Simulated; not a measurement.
Consider the redistribution: `[OH][GaH][GeH3]` + `C[SiH2]NC=S` → `C[SiH2][NH][GeH3]` + `[OH][GaH][CH]=S`.

Calculated with an electronic-structure code (gas phase, PBE0-D4/def2-TZVP geometries, no zero-point term in ΔE). CBS: MP2 limit from def2 TZ/QZ plus the TZ coupled-cluster correction, frozen cores. Functionals use def2-TZVPP. B3LYP here is the variant with VWN-RPA as its local correlation; programs differ in this. For Ga, Ge outer-core shells are correlated without core-valence functions, which leaves a few kJ/mol of doubt a bond. Scalar relativity is left out up to krypton. Each species was taken in one conformer, which may not be the lowest.

```csv
level,ΔE (kcal/mol)
PBE-D4,24.7
r2SCAN-D4,22.8
ωB97M-V,18.4
PBE,24.4
r2SCAN,22.7
B3LYP,20.0
HF/def2-QZVPP,13.1
MP2/def2-QZVPP,15.2
```

(1) What does CCSD(T)/CBS give? (Best estimate.)

Largest T1 diagnostic among the species: 0.016.

## Answers

(1) The calculation gave: +15.3 kcal/mol. The listed levels differ from it by 9.4, 7.5, 3.1, 9.1, 7.4, 4.7, -2.2, -0.1 kcal/mol.

From PBE to PBE0 (25 % exact exchange), in def2-TZVPP and without D4, ΔE moves by −1.9 kcal/mol. In def2-TZVPP, CCSD(T) changes the Hartree–Fock value by +1.3 kcal/mol (the triples alone add +0.7 kcal/mol) and MP2 changes it by +1.5 kcal/mol.

CCSD(T)/CBS has its own doubt, a few kJ/mol and more with outer-core shells, so smaller differences from it don't rank the levels.

Wall times of runs on species here (7 to 13 atoms): PBE-D4/def2-TZVPP single point (4 runs), 1.8 to 3.4 s each; B97M-V/def2-TZVPP single point (3 runs), 7 to 11 s each; MP2/def2-QZVPP single point (4 runs), 17 to 28 s each; CCSD(T)/def2-TZVPP single point (4 runs), 81 s to 4.4 min each. They ran on 2 to 4 threads of Arm Neoverse V2 or Intel Xeon Platinum 8488C (where recorded). Some hosts were shared, and the program was a development build.
